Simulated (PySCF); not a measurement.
# C2H9AlGeO3

C2H9AlGeO3 is a molecule drawn to mimic a surface site (built as: Ge site whose three back bonds go to OH, OH, H; end group OAl(CH3)2), neutral, singlet. The structure, one conformer, was relaxed in the gas phase by PBE0-D3(BJ)/def2-SVP. No frequency run checks that it is a minimum.

SMILES: [CH3][Al]([CH3])[O][GeH]([OH])[OH]

Coordinates in Å:
```
Ge1    -0.710   -2.142   -0.519
O2     -0.364   -2.524    1.172
O3      0.548   -2.971   -1.450
O4     -0.556   -0.428   -0.839
Al5    -0.063    1.008   -0.022
C6      0.832    0.809    1.701
C7     -0.436    2.681   -0.947
H8     -2.131   -2.612   -0.822
H9      0.579   -2.675    1.309
H10     0.780   -2.481   -2.247
H11     0.446   -0.077    2.231
H12     0.725    1.690    2.354
H13     1.915    0.650    1.554
H14    -0.023    3.561   -0.430
H15    -0.029    2.667   -1.972
H16    -1.524    2.833   -1.049
```

Shieldings: GIAO PBE0/pcSseg-1. Shifts are against computed references at the same level: C TMS (σ 184.4 ppm), H TMS (σ 31.27 ppm). Core levels by delta-SCF with SCAN, pcX-2 on the ionised atom and pcseg-1 elsewhere, spin-free X2C (2p3/2 is the spin-free 2p value less a third of a first-order spin-orbit splitting); from the vacuum level, for chosen atoms.

Problem. Give the shieldings and core levels atom by atom.

Solution. 
```csv
atoms,bonded to,σ (ppm),δ (ppm),core level (eV)
Ge1,3 O + 1 H,1335.4,-,-
O2,1 Ge + 1 H,272.8,-,1s 538.08
O3,1 Ge + 1 H,275.4,-,1s 538.16
O4,1 Al + 1 Ge,195.2,-,1s 536.83
Al5,2 C + 1 O,344.7,-,2p3/2 79.90
C6,1 Al + 3 H,192.8,-8.4,1s 289.62
C7,1 Al + 3 H,195.4,-11.0,-
H8,1 Ge,25.74,5.53,-
H9,1 O,30.03,1.24,-
H10,1 O,30.20,1.07,-
H11 H12 H13,1 C,31.50,-0.24,-
H14 H15 H16,1 C,31.63,-0.36,-
```

Values are those of this one static structure, with the three H of a rotating XH3 group averaged; atoms that internal rotation interchanges would show their mean in an NMR spectrum.

Problem. Which of O2, O3, O4 holds its core electrons tightest, and by how much against the loosest?

Solution. O3 (bonded to 1 Ge + 1 H), by 1.33 eV over O4 (bonded to 1 Al + 1 Ge).

Problem. By CAM-B3LYP/def2-SVPD (TDDFT singlets, Tamm-Dancoff triplets, ionisation by delta-SCF), where does absorption start, and what does vertical ionisation take?

Solution. The first singlet with intensity lies at 6.54 eV (f 0.152); what lies below it is dark. The lowest singlet lies at 6.10 eV (f 0.000), the strongest of the first 6 at 6.54 eV (f 0.152), the lowest triplet at 5.79 eV; vertical ionisation takes 9.87 eV.

Shieldings and excitations lack spin-orbit coupling, which matters at and next to atoms heavier than Zn.

The 3 runs behind this took 3.6 min in all, one thread each of Arm Neoverse V1 on a shared host, launched as `OMP_NUM_THREADS=1 python cluster_run.py task.json out`.
